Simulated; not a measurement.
Consider the redistribution: `[OH][Mg][Cl]` + `CC(C)[Si](Cl)(Cl)Cl` → `C[CH](C)[Mg][Cl]` + `O[Si](Cl)(Cl)Cl`.

Isolated molecules relaxed with PBE0-D4/def2-TZVP; ΔE leaves out vibrations. CBS: MP2 limit from def2 TZ/QZ plus the TZ coupled-cluster correction, frozen cores. Functionals use def2-TZVPP. For Mg outer-core shells are correlated without core-valence functions, which leaves a few kJ/mol of doubt a bond. Each species was taken in one conformer, which may not be the lowest.

```
       level  ΔE (kJ/mol)
   revPBE-D4         60.9
     BLYP-D4         61.1
     PBE0-D4         61.7
MP2/def2-SVP         89.1
```

Problem. What does CCSD(T)/CBS give? (An estimate is asked.)

Solution. The calculation gave: +65.1 kJ/mol. The listed levels differ from it by -4.2, -4.0, -3.4, 24.0 kJ/mol.

Largest T1 diagnostic among the species: 0.009.

The D4 term adds +12.9 kJ/mol with B3LYP and +7.7 kJ/mol with PBE0; it sums over pairs of atoms, weighted by their polarisabilities, and B3LYP, whose exchange is more repulsive, gets the larger term. At CCSD(T), def2-SVP lies +18.2 kJ/mol from the extrapolated value and def2-TZVPP −4.3 kJ/mol. From PBE to PBE0 (25 % exact exchange), in def2-TZVPP and without D4, ΔE moves by +4.0 kJ/mol.

B3LYP here is the variant with VWN-RPA as its local correlation; programs differ in this.

CCSD(T)/CBS has its own doubt, a few kJ/mol and more with outer-core shells, so smaller differences from it don't rank the levels.

Wall times of runs on species here (4 to 14 atoms): BLYP-D4/def2-TZVPP single point (4 runs), 0.55 to 18 s each on 2 to 4 threads, plus one NVIDIA H100 GPU for one of the runs; PBE0-D4/def2-TZVP vibrational analysis (4 runs), 8.5 s to 3.1 min each on 2 to 4 threads, plus one NVIDIA H100 GPU for one of the runs. They ran on various AMD EPYC and Arm Neoverse processors (where recorded). Some hosts and some GPUs were shared, and the program was a development build.
